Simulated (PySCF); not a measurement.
Isomers of C4H11GaO. Level of theory: PBE0-D3(BJ)/def2-SVP geometry optimisation, gas phase in PySCF. Energies are electronic, without zero-point or thermal terms, for one conformer each. No frequencies were run at this level. Point groups hold within 0.08 Å.

Question: Rank from lowest to highest electronic energy at this level (kcal/mol).
A. `[CH3:1][C:2]([CH3:3])([CH3:4])[O:5][GaH2:6]` with C2–O5–Ga6–H 180° and 0°
B. `[CH2:1]=[CH:2][CH2:3][O+:4]([CH3:5])[GaH3-:6]` with C1–C2–C3–O4 126°, C2–C3–O4–C5 -66°
C. `[GaH3-:1][O+:2]1[CH2:3][CH2:4][CH2:5][CH2:6]1` with Ga1–O2–C3–C4 -159°, O2–C3–C4–C5 33°, C3–C4–C5–C6 -39°, C4–C5–C6–O2 30°

Answer: A (0.0), C (22.4), B (48.5).

| SMILES | E (Eh) | E rel (kcal/mol) | dipole (D) | point group | A, B, C (MHz) |
| --- | --- | --- | --- | --- | --- |
| CC(C)(C)[O][GaH2] | -2158.20145 | 0.0 | 1.08 | near Cs | 4408, 1192, 1181 |
| [GaH3-][O+]1CCCC1 | -2158.16573 | 22.4 | 5.24 | C1 | 6022, 1137, 1022 |
| C=CC[O+](C)[GaH3-] | -2158.12414 | 48.5 | 4.53 | C1 | 4386, 1060, 944.6 |

How do the relative energies change in single points at PBE0/pcSseg-1 (no added dispersion term) on the same geometries?

```tsv
SMILES	PBE0-D3(BJ)/def2-SVP (kcal/mol)	PBE0/pcSseg-1 (kcal/mol)	shift
CC(C)(C)[O][GaH2]	0.0	0.0	0.0
[GaH3-][O+]1CCCC1	22.4	24.6	+2.2
C=CC[O+](C)[GaH3-]	48.5	48.6	+0.1
```

Each column counts from its own lowest isomer. The order is unchanged; the largest shift is 2.2 kcal/mol.

Wall-clock times with 17 atoms in the input: PBE0/pcSseg-1 NMR shielding (3 runs), 25 to 42 s each; PBE0-D3(BJ)/def2-SVP geometry optimisation (3 runs), 82 s to 6.2 min each. They ran on one thread of Intel Xeon 6975P-C (where recorded). This isn't a like-for-like benchmark. Some hosts were shared with other jobs, which can slow a run.
